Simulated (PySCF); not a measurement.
C (SMILES [C-]), charge -1, quartet; HF/def2-TZVP (PySCF).

Starting point, a job that works:

Here is a job for PySCF.
```python
from pyscf import gto, scf

mol = gto.Mole()
mol.atom = '''
    C     0.00000000    0.00000000    0.00000000
'''
mol.basis = 'def2-tzvp'
mol.charge = -1
mol.spin = 3
mol.verbose = 4
mol.build()

mf = scf.UHF(mol)
mf.kernel()
mf.analyze()
```

It converges to -37.70345 Eh.

Edit:
```diff
 mol.charge = -1
-mol.spin = 3
 mol.build()
```

**Question.** What happens when this is run?

**Answer.** spin was left out for an open shell. The program stops before any SCF cycle: `RuntimeError: Electron number 7 and spin 0 are not consistent`.

Edit:
```diff
 mol.charge = -1
-mol.spin = 3
+mol.spin = 5
 mol.build()
```

**Question.** What happens when this is run?

**Answer.** The spin was typed as 5, another state of the same parity. The run ends without an error, but with the wrong result: -37.37389 Eh against -37.70345 Eh for the correct input (206.8 kcal/mol). Signs: electrons (alpha, beta) 6, 1 in place of 5, 2; <S^2> 8.75 in place of 3.76.

Edit:
```diff
 mf = scf.UHF(mol)
+mf.max_cycles = 200
+mf.conv_tol = 1e-2
 mf.kernel()
```

**Question.** What does the program do after this edit?

**Answer.** mf.max_cycles is no attribute (max_cycle is), and conv_tol is loose. The run ends without an error, but with the wrong result: -37.70267 Eh against -37.70345 Eh for the correct input (0.488 kcal/mol). Signs: <S^2> 3.75 in place of 3.76.

Edit:
```diff
 mf = scf.UHF(mol)
-mf.kernel()
-mf.analyze()
+mf.kernel
+print('E =', mf.e_tot)
```

**Question.** What happens when this is run?

**Answer.** mf.kernel was named but not called. No SCF is run; the script ends without an error and prints an energy of 0.
